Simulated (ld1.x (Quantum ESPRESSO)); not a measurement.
# Scattering properties, PAW potential for chromium

ld1.x (Quantum ESPRESSO) 7.5 input, shortened:

```
&input
   title='Cr', zed=24., rel=0, dft='PZ', iswitch=3,
   config='[Ar] 3d5 4s0 4p1'
 /
 &inputp
   pseudotype=3, lpaw=.true., tm=.true., lloc=-1, rcloc=1.85,
   nlcc=.true., new_core_ps=.true., rcore=1.20,
   which_augfun='BG', rmatch_augfun=0.85
 /
6
3S  1  0   2.00   0.00  1.30  1.45  0.0
4S  2  0   0.00   0.00  1.30  1.45  0.0
3P  2  1   6.00   0.00  1.60  1.90  0.0
4P  3  1   1.00   0.00  1.60  1.90  0.0
3D  3  2   5.00   0.00  1.15  1.40  0.0
3D  3  2   0.00   4.20  1.15  1.40  0.0
 &test
   configts(1)='3s2 3p6 3d5 4s0 4p1'
 /
```

The phase is arctan(r·u′/u) with u = r·R(r), unwrapped; energies in Ry, scanned from -7 to 5 Ry. A pole is an energy at which the radial function vanishes at the test radius. The pseudo phase is shifted by a multiple of π to meet the all-electron one at the reference energy, and phase errors are pseudo minus all-electron; the curves can meet again beyond the range given. Levels narrower than the energy grid can be missing from the lists of poles.

Question: For each channel, where are the poles, and over which energies does the pseudopotential scatter like the atom?

Answer:

```csv
channel,radius (bohr),reference energy (Ry),"poles, all-electron","poles, pseudo",unbroken range about the reference energy with phases within 0.05 rad,phase error 1 Ry above the reference energy (rad)
s,2.05,-0.37,-5.28,-5.28,the whole range,-0.001
p,2.05,-0.13,-3.20,-3.20,below 1.7,-0.005
d,2.05,-0.33,0.24,0.24,the whole range,+0.000
```

Phases in the d channel:

```
E (Ry)  all-electron  pseudo
 -7.00         1.387   1.387
 -6.74         1.383   1.383
 -6.48         1.379   1.379
 -6.22         1.375   1.375
 -5.96         1.371   1.371
 -5.70         1.366   1.367
 -5.44         1.361   1.362
 -5.18         1.356   1.356
 -4.92         1.350   1.351
 -4.66         1.344   1.344
 -4.40         1.337   1.337
 -4.14         1.330   1.330
 -3.88         1.321   1.321
 -3.62         1.312   1.312
 -3.36         1.301   1.301
 -3.10         1.289   1.289
 -2.84         1.274   1.275
 -2.58         1.257   1.258
 -2.32         1.237   1.237
 -2.06         1.210   1.210
 -1.80         1.176   1.176
 -1.54         1.127   1.127
 -1.28         1.052   1.052
 -1.02         0.919   0.919
 -0.76         0.618   0.618
 -0.50        -0.207  -0.207
 -0.24        -1.099  -1.099
  0.02        -1.437  -1.437
  0.28        -1.587  -1.587
  0.54        -1.676  -1.675
  0.80        -1.740  -1.740
  1.06        -1.795  -1.795
  1.32        -1.847  -1.846
  1.58        -1.901  -1.900
  1.84        -1.961  -1.961
  2.10        -2.034  -2.034
  2.36        -2.128  -2.128
  2.62        -2.256  -2.256
  2.88        -2.440  -2.439
  3.14        -2.707  -2.706
  3.40        -3.071  -3.071
  3.66        -3.471  -3.471
  3.92        -3.805  -3.805
  4.18        -4.040  -4.040
  4.44        -4.199  -4.199
  4.70        -4.310  -4.310
  4.96        -4.390  -4.390
```

Run time: the calculation behind this took 1.8 s (wall time) on one thread (processor not recorded).
